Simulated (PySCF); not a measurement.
# ORD: `[C@@H]1(CC)CO[Si@@H](P)O1`, C$_{4}$H$_{11}$O$_{2}$PSi

Geometry:
```tsv
atom	x (Å)	y (Å)	z (Å)
C1	-2.478	0.685	0.614
C2	-1.656	-0.358	-0.133
C3	-0.394	0.251	-0.742
C4	0.465	-0.819	-1.448
O5	1.490	-1.208	-0.582
Si6	1.575	-0.220	0.722
P7	3.509	0.868	0.840
O8	0.409	0.823	0.255
H9	-1.866	1.161	1.376
H10	-3.338	0.222	1.091
H11	-2.830	1.451	-0.073
H12	-2.252	-0.801	-0.933
H13	-1.349	-1.149	0.554
H14	-0.668	1.053	-1.437
H15	0.915	-0.419	-2.362
H16	-0.132	-1.699	-1.701
H17	1.151	-1.005	1.887
H18	4.190	-0.217	1.359
H19	3.249	1.392	2.093
```

Level of theory: PySCF, TDDFT B3LYP/def2-SVPD circular dichroism and optical rotation, one conformer, gas phase. Geometry: GFN2-xTB.

The molecule is flexible and this is one conformer; a measurement averages over conformers. States above about 7.2 eV (minus the energy of the highest occupied orbital) lie near or above the ionisation threshold and depend on the basis.

Stereocentres: C3 R, Si6 R.

Q: Give the optical rotatory dispersion at 633, 589.3, 546, 436, 405, 365, 355 nm.

A: [α] in deg dm⁻¹ (g/mL)⁻¹:
```tsv
λ (nm)	origin-invariant length gauge	modified velocity gauge	length gauge (centre of mass)	isotropic polarisability (au)
633	+66.2	+65.5	+65.8	106.2
589.3	+77.6	+76.8	+77.2	106.7
546	+92.2	+91.3	+91.7	107.2
436	+157.2	+156.0	+156.5	109.6
405	+189.5	+188.2	+188.7	110.6
365	+250.2	+249.0	+249.4	112.6
355	+270.5	+269.3	+269.7	113.2
```

Q: And for the mirror image at 589.3 nm?

A: -77.6 deg dm⁻¹ (g/mL)⁻¹ (origin-invariant length gauge): the same size and the opposite sign.

Q: What is the molar rotation [Φ] = [α]·M/100 of the geometry above at 589.3 nm?

A: With M = 150.19 g/mol, +116.5 deg cm² dmol⁻¹ (origin-invariant length gauge).

The first excitation lies at 6.12 eV (203 nm) with R = +2.9 × 10⁻⁴⁰ esu² cm² (velocity form).

Cost: the PySCF run behind this (19 atoms in its input) took 2 min of wall time on one thread of Intel Xeon Platinum 8488C, with a peak memory of 1.1 GiB. The host was shared with other jobs, which can slow a run.
